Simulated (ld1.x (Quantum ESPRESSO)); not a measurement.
## Scattering properties, ultrasoft potential for Ge

```json
{
 "Element": "germanium",
 "Generator": "ld1.x (Quantum ESPRESSO) 7.5",
 "Type": "ultrasoft",
 "Functional": "PBEsol",
 "Relativity": "non-relativistic",
 "Frozen core": "[Ar] 3d10",
 "Valence charge": "4",
 "Reference configuration": "4s2 4p1 (charge +1)",
 "Partial waves": "4s (bound): rcut 1.35, rcutus 1.50 bohr; 4s channel at -0.55 Ry: rcut 1.35, rcutus 1.50 bohr; 4p (bound): rcut 1.35, rcutus 1.85 bohr; 4p channel at -0.35 Ry: rcut 1.35, rcutus 1.85 bohr; 4d channel at 0.3 Ry: rc 1.75 bohr",
 "Local potential": "the d channel",
 "Core correction": "a·sin(br)/r model core inside 1.35 bohr",
 "Augmentation charge": "PSQ, inside the norm-conserving radii"
}
```

The phase is arctan(r·u′/u) with u = r·R(r), unwrapped; energies in Ry, scanned from -3 to 5 Ry. A pole is an energy at which the radial function vanishes at the test radius. The pseudo phase is shifted by a multiple of π to meet the all-electron one at the reference energy, and phase errors are pseudo minus all-electron; the curves can meet again beyond the range given. Levels narrower than the energy grid can be missing from the lists of poles. Where the grid stepped over a known ghost or core level, its pole and its step of π were put in at the level’s energy.

For each channel, where are the poles, and over which energies does the pseudopotential scatter like the atom?

```csv
channel,radius (bohr),reference energy (Ry),"poles, all-electron","poles, pseudo",unbroken range about the reference energy with phases within 0.05 rad,phase error 1 Ry above the reference energy (rad)
s,2.00,-1.43,1.61,1.61,the whole range,-0.000
p,2.00,-0.83,3.06,"-2.40, 3.10",above -2.4,+0.000
d,2.00,0.30,-2.77,2.56,-1.8 to 0.9,-0.261
```

Note: ghost state, extra bound levels that the all-electron valence spectrum of the same l lacks: p at -32.7 eV (s not tested). A true bound ghost makes a file unfit for plane-wave use. Its overlap operator is not positive definite in a basis up to 400 Ry (lowest eigenvalue s -0.05), so the file is unfit for use: the generalised eigenproblem breaks down once the basis is large enough, and its test numbers describe a broken file.

Phases in the s channel:

```
E (Ry)  all-electron  pseudo
 -3.00         0.996   0.995
 -2.76         0.914   0.914
 -2.52         0.803   0.803
 -2.28         0.644   0.644
 -2.04         0.413   0.413
 -1.80         0.094   0.094
 -1.56        -0.281  -0.281
 -1.32        -0.624  -0.624
 -1.08        -0.881  -0.881
 -0.84        -1.060  -1.060
 -0.60        -1.185  -1.185
 -0.36        -1.274  -1.274
 -0.12        -1.342  -1.342
  0.12        -1.394  -1.394
  0.36        -1.436  -1.436
  0.60        -1.470  -1.470
  0.84        -1.500  -1.500
  1.08        -1.525  -1.525
  1.32        -1.547  -1.547
  1.56        -1.567  -1.567
  1.80        -1.585  -1.585
  2.04        -1.601  -1.601
  2.28        -1.617  -1.617
  2.52        -1.632  -1.632
  2.76        -1.647  -1.647
  3.00        -1.661  -1.661
  3.24        -1.675  -1.676
  3.48        -1.690  -1.690
  3.72        -1.705  -1.705
  3.96        -1.720  -1.721
  4.20        -1.736  -1.738
  4.44        -1.754  -1.755
  4.68        -1.773  -1.774
  4.92        -1.794  -1.796
```

Run time: the run behind this needed 1.4 s of wall time on one thread (processor not recorded).
